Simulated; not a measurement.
Problem. The hassium ion Hs2+, [Rn] 5f14 6d5 7s1. Calculated with a radial shooting solver on a logarithmic mesh with Libxc functionals: non-relativistic Kohn-Sham, exchange-only PBE, spin-polarised, spherical densities, point nucleus. Every spin shell is full or empty, so the densities are truly spherical. Functionals are evaluated on that one density, not self-consistently. Rank these exchange functionals by their error against the exact value of the orbitals, and give that value: LDA, B88, revPBE, PW91, PW86, WC, SOGGA, G96, EV93, TPSS.

Solution. Exact: -560.935 hartree. From best to worst, with 100 (|E| - |E exact|)/|E exact| (equal figures are ties): PW91 +0.02, B88 +0.04, revPBE -0.28, G96 +0.47, PW86 -0.50, TPSS -0.51, WC -0.56, EV93 -0.59, SOGGA -1.61, LDA -3.33.

Timing: the calculation behind this took 0.48 s (wall time) on one thread (processor not recorded).
